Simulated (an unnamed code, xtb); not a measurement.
**Relative energy of two isomers of AlF2HN2**

Structure I is `[F][Al-]1([F])[N]=[NH+]1`, a singlet and structure II is `[H]/N=[N]/[Al]([F])[F]`, a singlet. Both are isolated molecules in the gas phase, relaxed with r2SCAN-D4/def2-SVP; the shapes shown needn't be the lowest conformers.

I (Å):

```xyz
6

Al    0.8262    0.5037    0.1775
F     1.2888    1.9824    0.7562
F     1.9692   -0.5726   -0.3426
N    -0.9358   -0.1263    0.5514
N    -0.8846    0.3818   -0.5983
H    -1.7625    0.3910   -1.1628
```

II (Å):

```xyz
6

Al   -0.7604    1.9589   -1.0614
F    -1.3195    2.9432    0.1414
F     0.1442    2.5764   -2.2978
N    -1.3947   -0.8368   -1.0215
N    -0.7495    0.1856   -0.7868
H    -0.8874   -1.6556   -0.5910
```

Energies in hartree; the thermal terms are from r2SCAN-D4/def2-SVP harmonic frequencies (ideal gas, rigid rotor, one conformer each, 298.15 K, 1 atm) and include the zero-point energy:

|  | I | II |
| --- | --- | --- |
| E, CCSD(T)/def2-SVP | −550.853261 | −550.835376 |
| E, MP2/def2-SVP | −550.817716 | −550.799409 |
| E, MP2/def2-TZVPP | −551.513910 | −551.496213 |
| zero-point energy | 0.024602 | 0.023440 |
| H(298 K) − E | 0.031038 | 0.030494 |
| G(298 K) − E | −0.004583 | −0.006868 |

Problem. Correct the CCSD(T) difference for the basis set by the MP2 change, then work out ΔE, ΔE₀, ΔH and ΔG for I → II in kJ/mol (1 Eh = 2625.50 kJ/mol) and the equilibrium ratio [II]/[I].

Solution. 1. Differences II − I: CCSD(T) +0.017885, MP2 in the small set +0.018307, MP2 in the large set +0.017697 Eh.
2. ΔE = +0.017885 + (+0.017697 − (+0.018307)) = +0.017275 Eh = +45.36 kJ/mol.
3. ΔE₀ = ΔE + ΔZPE = +0.017275 + (−0.001162) Eh = +42.30 kJ/mol.
4. ΔH = ΔE + (−0.000544) Eh = +43.93 kJ/mol.
5. ΔG = ΔE + (−0.002285) Eh = +39.36 kJ/mol, so ΔS = (ΔH − ΔG)/T = +15.3 J/(mol K).
6. kT = 0.9442 mEh, so K = [II]/[I] = exp(−ΔG/kT) = exp(−15.88) ≈ 1.3 × 10^−7.

Structure I is favoured at this temperature. An error of 4 kJ/mol in ΔG would change K by a factor of 5. Mirror images and further conformers aren't counted.

As drawn, I has 1 Al–N more. Structure I has a 3-membered ring, II no ring.

Other levels gave ΔE = +45.8 (r2SCAN-D4/def2-SVP); +48.5 (HF/def2-SVP); +48.1 (MP2/def2-SVP); +47.0 (CCSD(T)/def2-SVP) kJ/mol. The correlated steps freeze 9 core orbitals. Programs: unnamed code.

Hardware: 14 runs behind this (inputs of 6 atoms), on one thread of Intel Xeon at 2.5 GHz (Skylake/Cascade Lake). The unnamed code was a development build.
